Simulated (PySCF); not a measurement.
Geometry (Å), atoms numbered from 1 in this order:
```xyz
32

Sn    0.2678   -0.1320    0.9174
C    -0.0355   -0.0403    3.0316
C     0.9738   -0.8917    3.7885
H    -1.0705   -0.3722    3.2061
H     0.0209    1.0228    3.3118
H     0.7969   -0.8345    4.8747
H     0.9087   -1.9508    3.4970
H     2.0065   -0.5598    3.6029
O     2.1313    0.2433    0.3785
C     2.5035    1.2338   -0.5482
C     2.0479    0.9351   -1.9622
H     2.1277    2.2318   -0.2477
H     3.6067    1.2923   -0.5146
H     2.4366    1.6878   -2.6663
H     2.4076   -0.0548   -2.2837
H     0.9482    0.9534   -2.0210
O    -0.7968    1.1313   -0.1971
C    -2.2008    1.1527   -0.1345
C    -2.7247    2.1344   -1.1585
H    -2.6290    0.1492   -0.3335
H    -2.5544    1.4502    0.8751
H    -3.8238    2.1909   -1.1262
H    -2.3147    3.1378   -0.9693
H    -2.4204    1.8290   -2.1711
O    -0.1359   -1.9940    0.3761
C     0.1572   -2.4878   -0.9062
C    -0.8322   -2.0164   -1.9543
H     1.1864   -2.2182   -1.2158
H     0.1331   -3.5908   -0.8411
H    -0.6087   -2.4589   -2.9379
H    -1.8569   -2.3019   -1.6705
H    -0.8005   -0.9200   -2.0587
```

[PySCF 2.14: GIAO B3LYP/pcSseg-1 (def2-TZVP on Sn) shieldings; geometry from PBE0-D3(BJ)/def2-SVP; one computed conformer; averaged over atoms made equivalent by symmetry, fast rotation or ring inversion; no solvent; scalar relativity only through the core potential]

References, each an isolated molecule treated in the same way: TMS for 13C (σ = 179.24 ppm) and 1H (σ = 31.38 ppm); 17O (σ = 334.04 ppm) vs H2O.

| atoms | nucleus | count | δ (ppm) |
| --- | --- | --- | --- |
| H4/H5 | 1H | 2 | 1.29 |
| H14/H15/H16/H22/H23/H24/H30/H31/H32 | 1H | 9 | ? |
| H6/H7/H8 | 1H | 3 | ? |
| C2 | 13C | 1 | 14.2 |
| C11/C19/C27 | 13C | 3 | 23.4 |
| C3 | 13C | 1 | ? |
| H12/H13/H20/H21/H28/H29 | 1H | 6 | 3.97 |
| O9/O17/O25 | 17O | 3 | 86.6 |
| C10/C18/C26 | 13C | 3 | 65.2 |

Q: Estimate the values marked ?.

A: 
- C3: 10.9 ppm, carbon bonded to C, 3 H
- H6/H7/H8: 1.37 ppm, hydrogen on a carbon bonded to C
- H14/H15/H16/H22/H23/H24/H30/H31/H32: 1.36 ppm, hydrogen on a carbon bonded to C

Sn is described by an effective core potential, so it has no shielding of its own here; spin–orbit effects on the atoms bonded to it, which can be large, are absent, and the values of these neighbours are rough. Shifts are as computed, not scaled to solution data. Of 1313 compounds with measured shifts, 239 miss one by over three times the rms of a fit or turn the order of signals round; such compounds aren't used in these exercises. The averaged O atoms aren't alike in the static structure (σ from 236 to 261 ppm); the average presumes fast exchange among these sites. Experimental scales use liquid or dissolved standards, which lie at an offset from isolated H2O (liquid H2O: subtract about 36 ppm).

Time and hardware: the B3LYP/pcSseg-1 Sn:def2-TZVP NMR shielding run behind this (32 atoms in its input) took 77 s (wall time) on 2 threads of Intel Xeon Platinum 8488C, with a peak memory of 2.6 GiB. The host was shared, so the time is rough.
